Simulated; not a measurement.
Reaction (ligand exchange at the Si–Te bond): `C[SiH2][Te]B(O)O` + `C=CS` → `C=CS[SiH2]C` + `OB(O)[TeH]`

Isolated molecules relaxed with PBE0-D4/def2-TZVP; ΔE leaves out vibrations. CCSD(T)/CBS is the MP2 limit (def2-TZVPP, def2-QZVPP) plus CCSD(T) − MP2 in def2-TZVPP, frozen cores. This one scheme is used for every species. Functionals use def2-TZVPP. B3LYP here is the variant with VWN-RPA as its local correlation; programs differ in this. def2 core potentials past Kr. For Te outer-core shells are correlated without core-valence functions, which leaves a few kJ/mol of doubt a bond. One conformer a species, not always the lowest.

| level | ΔE (eV) |
| --- | --- |
| r2SCAN-D4 | 0.09 |
| B3LYP-D4 | 0.10 |
| r2SCAN | 0.09 |
| PBE0 | 0.11 |
| B3LYP | 0.08 |
| CCSD/def2-TZVPP | 0.11 |
| SCS-MP2/def2-QZVPP | 0.13 |
| MP2/CBS(def2) | 0.17 |

**Question.** What does CCSD(T)/CBS give? (An estimate is asked.)

**Answer.** Computed: +0.13 eV. The listed levels differ from it by -0.04, -0.03, -0.04, -0.02, -0.05, -0.02, 0.00, 0.04 eV.

Largest T1 diagnostic among the species: 0.012.

CCSD(T)/CBS has its own doubt, a few kJ/mol and more with outer-core shells, so smaller differences from it don't rank the levels.

Wall times of runs on species here (7 to 13 atoms): PBE0-D4/def2-TZVPP single point (4 runs), 0.75 to 3.6 s each on 2 to 4 threads, plus one NVIDIA H100 GPU for one of the runs; CCSD(T)/def2-QZVPP single point, 5.6 min on 4 threads. They ran on various AMD EPYC, Arm Neoverse and Intel Xeon processors (where recorded). Some hosts and some GPUs were shared with other jobs. The program was a development build.
